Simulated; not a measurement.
A geometry optimisation was started from the structure below. O3Zr, start arrangement: centred triangle, atoms in the order O-O-Zr-O.

```xyz
4

O      0.0000     0.0000     0.0000
O      1.7203     0.0000     0.0000
Zr    -0.8601     1.4898     0.0000
O     -0.8601    -1.4898     0.0000
```
Charge 0, spin multiplicity 1.

Q: Does this structure survive relaxation with B3LYP (VWN5)-D3(BJ)/def2-TZVP with def2 ECPs, restricted, and what comes out?

A: After 18 energy evaluations the energy has fallen by 260.1 kcal/mol and the atoms rearrange to a network that is three-dimensional, 4 bonds (1 O with 1 neighbour, 2 O with 2 neighbours, 1 Zr with 3 neighbours). Against the start: Newly counted as bonds: O1–O4 (1.72 → 1.49 Å), O2–Zr3 (2.98 → 1.76 Å), Zr3–O4 (2.98 → 1.97 Å). The end point (Cs): minimum.

Final geometry:
```xyz
4

O     -0.2314    -1.0937     0.8274
O      1.3708     1.1595    -0.6471
Zr    -0.1098     0.7754     0.2290
O     -1.0296    -0.8413    -0.4093
```

The run left the plane of its flat start without a push: numerical noise or an electronic solution of lower symmetry broke it. Spin–orbit coupling is left out, which matters for heavy atoms. The multiplicity was held at 1; other spin states were not compared, and one may lie lower. Bonds are judged by distance (1.2 times the sum of covalent radii, 1.32 for bridging hydrogen, 1.5 where pieces are held stiffly; atoms across a flat four-ring of two O, N, S or halogen bridges, and doubly bridged s-block atoms, are not joined).
